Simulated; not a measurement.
A set of 12 reactions (ligand exchange), with CCSD(T)/CBS values in kJ/mol:

```json
{"reaction": "`O=COC[SiH3]` + H₂S → `[SiH3]S` + `COC=O`", "ΔE": "-74.6"}
{"reaction": "`[CH3][Sn]([F])([F])[F]` + HCl → `[F][Sn]([F])([F])[Cl]` + CH₄", "ΔE": "-60.5"}
{"reaction": "`N[Si@H](Cl)O[Si@@H](N)O` + H–F → `N[SiH](O)F` + `N[SiH](O)Cl`", "ΔE": "-24.9"}
{"reaction": "`[OH][Ga]([SH])[Br]` + H₂S → `[OH][Ga]([SH])[SH]` + HBr", "ΔE": "35.1"}
{"reaction": "`OB(F)[SiH2][SiH3]` + `OBCl` → `[SiH3][SiH2]OBCl` + `OBF`", "ΔE": "-94.4"}
{"reaction": "`C[SiH2][SiH2]S` + `[AsH3]` → `C[SiH2][SiH2][AsH2]` + H₂S", "ΔE": "21.2"}
{"reaction": "`OBOCO` + NH₃ → `NBO` + `OCO`", "ΔE": "13.8"}
{"reaction": "`BN(B)CC=C` + `N=C(N)F` → `BNC(=N)F` + `BNCC=C`", "ΔE": "-25.4"}
{"reaction": "`F[SiH]([SiH3])Cl` + `N=C(O)F` → `O/C(F)=N/[SiH3]` + `F[SiH2]Cl`", "ΔE": "-55.0"}
{"reaction": "`SC[CH2][SnH3]` + `OCO` → `OC[O][SnH3]` + `CCS`", "ΔE": "-30.9"}
{"reaction": "`[CH3][AlH][N]=C=O` + `O[SiH2][SiH3]` → `[CH3][AlH][O][SiH2][SiH3]` + `N=C=O`", "ΔE": "-15.4"}
{"reaction": "`SC[CH2][SnH3]` + `OC(F)(F)F` → `FC(F)(F)[O][SnH3]` + `CCS`", "ΔE": "-65.4"}
```

Computed with an electronic-structure code on PBE0-D4/def2-TZVP structures; ΔE is electronic, products minus reactants. CBS: MP2 limit from def2 TZ/QZ plus the TZ coupled-cluster correction, frozen cores. This one scheme is used for every species. Functionals use def2-TZVPP. B3LYP here is the variant with VWN-RPA as its local correlation; programs differ in this. def2 core potentials past Kr. For As, Br, Ga, Sn outer-core shells are correlated without core-valence functions, which leaves a few kJ/mol of doubt a bond. Scalar relativity is left out up to krypton. Each species was taken in one conformer, which may not be the lowest.

Give the mean, mean absolute and largest difference (level minus CCSD(T)/CBS, kJ/mol) for: PBE-D4, PBE0-D4, B3LYP-D4, ωB97X-V, ωB97M-V, B2PLYP, HF/def2-TZVPP, SCS-MP2/def2-TZVPP, CCSD/def2-TZVPP, CCSD(T)/def2-TZVPP, HF/def2-QZVPP, SCS-MP2/def2-QZVPP, HF/CBS(def2), CCSD/CBS(def2). (Estimate.)

The program gave:
| level | mean | mean absolute | largest |
| --- | --- | --- | --- |
| PBE-D4 | 2.2 | 5.7 | 23.1 |
| PBE0-D4 | 2.2 | 4.1 | 15.4 |
| B3LYP-D4 | -1.4 | 2.5 | -7.5 |
| ωB97X-V | -0.9 | 3.1 | -8.0 |
| ωB97M-V | -0.8 | 2.1 | -5.4 |
| B2PLYP | -2.7 | 4.0 | -10.3 |
| HF/def2-TZVPP | -6.2 | 11.9 | -21.6 |
| SCS-MP2/def2-TZVPP | -1.5 | 3.1 | -12.2 |
| CCSD/def2-TZVPP | 0.4 | 1.7 | 3.1 |
| CCSD(T)/def2-TZVPP | 1.0 | 1.6 | 3.3 |
| HF/def2-QZVPP | -7.1 | 12.7 | -24.0 |
| SCS-MP2/def2-QZVPP | -2.3 | 3.8 | -12.2 |
| HF/CBS(def2) | -7.2 | 12.8 | -24.3 |
| CCSD/CBS(def2) | -0.5 | 1.2 | -3.1 |

The largest T1 diagnostic in the set is 0.018, for `N=C=O` (customary mark 0.02).

CCSD(T)/CBS is a level of theory with its own doubt, and the functionals carry their triple-zeta basis error, so these figures describe this set and don't rank the functionals.

Wall-clock times of runs on species here (2 to 15 atoms): PBE-D4/def2-TZVPP single point (43 runs), 0.2 to 4.5 s each on 2 to 4 threads, plus one NVIDIA H100 GPU for one of the runs; B3LYP-D4/def2-TZVPP single point (43 runs), 0.25 to 9.5 s each on 2 to 4 threads, plus one NVIDIA H100 GPU for one of the runs; B97M-V/def2-TZVPP single point (33 runs), 0.45 to 15 s each on 2 to 4 threads; CCSD(T)/def2-QZVPP single point (14 runs), 0.75 s to 4.8 min each on 2 threads, plus one NVIDIA H100 GPU for 4 of the runs; MP2/def2-QZVPP single point (29 runs), 5.5 to 41 s each on 2 to 4 threads, plus one NVIDIA H100 GPU for one of the runs; PBE0-D4/def2-TZVP vibrational analysis (33 runs), 1.2 s to 3.9 min each on 2 to 4 threads. They ran on various AMD EPYC, Arm Neoverse and Intel Xeon processors (where recorded). Some hosts and some GPUs were shared with other jobs. The program was a development build.
